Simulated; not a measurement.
Total energies of trans-Fe(CN)2(en)2 (C6H16FeN6) from the program at PBE-D4/def2-TZVP, gas phase (1 Eh = 27.2114 eV = 2625.5 kJ/mol). The reference geometry is relaxed at r2SCAN-D4/def2-SVP.

```csv
atom,x (Å),y (Å),z (Å)
Fe1,0.000,0.000,0.000
C2,-0.437,-0.540,-1.792
N3,-0.705,-0.872,-2.891
C4,0.438,0.541,1.792
N5,0.707,0.875,2.890
N6,1.971,-0.182,-0.429
C7,2.439,-1.422,0.219
C8,1.368,-2.479,0.027
N9,0.103,-1.943,0.563
H10,2.098,-0.247,-1.443
H11,2.528,0.607,-0.093
H12,3.410,-1.774,-0.176
H13,2.560,-1.203,1.293
H14,1.213,-2.664,-1.050
H15,1.668,-3.430,0.503
H16,0.101,-2.006,1.585
H17,-0.678,-2.502,0.213
N18,-1.972,0.181,0.425
C19,-2.275,1.624,0.452
C20,-1.532,2.276,-0.698
N21,-0.102,1.944,-0.558
H22,-2.524,-0.280,-0.305
H23,-2.228,-0.236,1.322
H24,-3.358,1.837,0.389
H25,-1.899,2.017,1.412
H26,-1.874,1.848,-1.655
H27,-1.721,3.366,-0.717
H28,0.326,2.532,0.163
H29,0.378,2.132,-1.441
```

| state | geometry | energy (Eh) |
| --- | --- | --- |
| charge 0 singlet | reference | -1829.90715 |
| charge 1 doublet | reference | -1829.68399 |
| charge 1 doublet | relaxed at r2SCAN-D4/def2-SVP | -1829.68558 |
| charge -1 doublet | reference | -1829.88795 |
| charge 0 triplet | relaxed at r2SCAN-D4/def2-SVP | -1829.88053 |
| charge 0 quintet | relaxed at r2SCAN-D4/def2-SVP | -1829.85585 |
| free Fe atom (quintet) | – | -1263.41913 |
| free C atom (triplet) | – | -37.79597 |
| free N atom (quartet) | – | -54.53214 |
| free H atom (doublet) | – | -0.49962 |

Single mean-field runs in def2-TZVP are fitted with def2-universal-jkfit.

Q: Work out the vertical ionisation energy to the doublet.

A: E(charge 1 doublet) − E(charge 0 singlet) = -1829.68399 − (-1829.90715) = 0.22316 Eh = 6.07 eV. For comparison, −ε of the highest occupied level is 3.38 eV at this level, 2.69 eV less.

Q: Work out the vertical electron affinity, to the doublet.

A: E(charge 0 singlet) − E(charge -1 doublet) = -1829.90715 − (-1829.88795) = -0.01920 Eh = -0.52 eV; negative, so the extra electron isn't bound. The basis lacks diffuse functions, which makes affinities too small.

Q: Give the fundamental gap IE − EA, the Mulliken electronegativity (IE + EA)/2 and the hardness (IE − EA)/2.

A: From the values in Eh: IE − EA = 0.22316 − (-0.01920) = 0.24236 Eh = 6.59 eV; (IE + EA)/2 = 2.78 eV; (IE − EA)/2 = 3.30 eV. The HOMO–LUMO gap of the same run is 2.30 eV, 4.29 eV smaller than the fundamental gap.

Q: How much does the charge 1 doublet relax, and what is the adiabatic ionisation energy?

A: Relaxation: -1829.68399 − (-1829.68558) = 0.00159 Eh = 0.04 eV. Adiabatic ionisation energy: 0.22157 Eh = 6.03 eV, without zero-point energy. 

Q: Which of the charge 0 states is lowest, and how far above it are the others?

A: The singlet. triplet: -1829.88053 − (-1829.90715) = 0.02662 Eh = 69.9 kJ/mol; quintet: -1829.85585 − (-1829.90715) = 0.05130 Eh = 134.7 kJ/mol.

Q: What is the binding energy per atom against free atoms?

A: Atoms: 1 × (-1263.41913) + 6 × (-37.79597) + 6 × (-54.53214) + 16 × (-0.49962) = -1825.38171 Eh. Binding: -1825.38171 − (-1829.90715) = 4.52544 Eh = 123.14 eV, or 4.25 eV for each of 29 atoms (no zero-point energy, no counterpoise term).

The restricted singlet is unstable towards broken spin symmetry in Hartree–Fock (as tested in another run); at PBE-D4/def2-TZVP this wasn't settled. At PBE-D4/def2-TZVP the highest occupied level of the charge -1 doublet lies above zero (up to 2.15 eV). By energy differences it is unbound by 0.52 eV (vertical, to the charge 0 singlet, at PBE-D4/def2-TZVP) and held by the finite basis.

Run times: 6 timed runs behind this (PBE-D4/def2-TZVP single point; inputs of 29 atoms) needed 3 to 10 s of wall time each (median 4.9 s), on one NVIDIA H100 GPU, with 2 threads of AMD EPYC 7R13. Launch command: `dft run in.yaml --threads 2 --pin off --events-out ev --progress --plain --max-ram 22528MiB --backend cuda --devices 0, --max-vram 18GiB`. The hosts and some GPUs were shared, and the program was a development build.
